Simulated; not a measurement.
Species: Kr. Configuration: [Kr] (the NIST ground configuration). Method: non-relativistic Kohn-Sham, LDA (Slater exchange, Perdew-Wang correlation), spin-polarised, spherical densities, point nucleus; computed with a radial shooting solver on a logarithmic mesh with Libxc functionals.

Normalised radial functions P(r) = r R(r), r in bohr:

```
   r/bohr * 3p, o 3d, + 4s (the largest magnitude, 1.44, reaches the edge; | marks zero, & curves that meet)
  0.00406                             &+
 0.005329                             & +
 0.006994                             & +
 0.009107                             o*+
  0.01195                             o* +
  0.01569                             o *+
  0.02043                             o  &
  0.02682                             o  +*
  0.03492                             o +   *
  0.04584                             |&       *
  0.06016                            +| o         *
  0.07834                          +  |  o          *
   0.1028                        +    |    o         *
    0.135                        +    |        o  *
   0.1758                         +   |    *       o
   0.2307                       *     |+                 o
   0.3004            *                |     +                o
   0.3943   *                         |       +                o
   0.5175  *                          |     +                 o
   0.6739        *                   +|                  o
   0.8846                *  +         |            o
    1.152             +         *     |      o
    1.512             +             * |  o
    1.984                 +           *o
    2.584                      +      &
    3.392                          +  &
    4.452                            +&
    5.797                             &
```

3p: eigenvalue -192.83 eV, 1 radial node at r = 0.203 bohr, <r> = 0.546 bohr, 90 % of the charge inside 0.833 bohr. 3d: eigenvalue -83.646 eV, 0 radial nodes, <r> = 0.554 bohr, 90 % of the charge inside 0.908 bohr. 4s: eigenvalue -22.326 eV, 3 radial nodes at r = 0.0551, 0.222, 0.658 bohr, <r> = 1.60 bohr, 90 % of the charge inside 2.38 bohr.

The calculation behind this took 0.16 s (wall time) on one thread (processor not recorded).
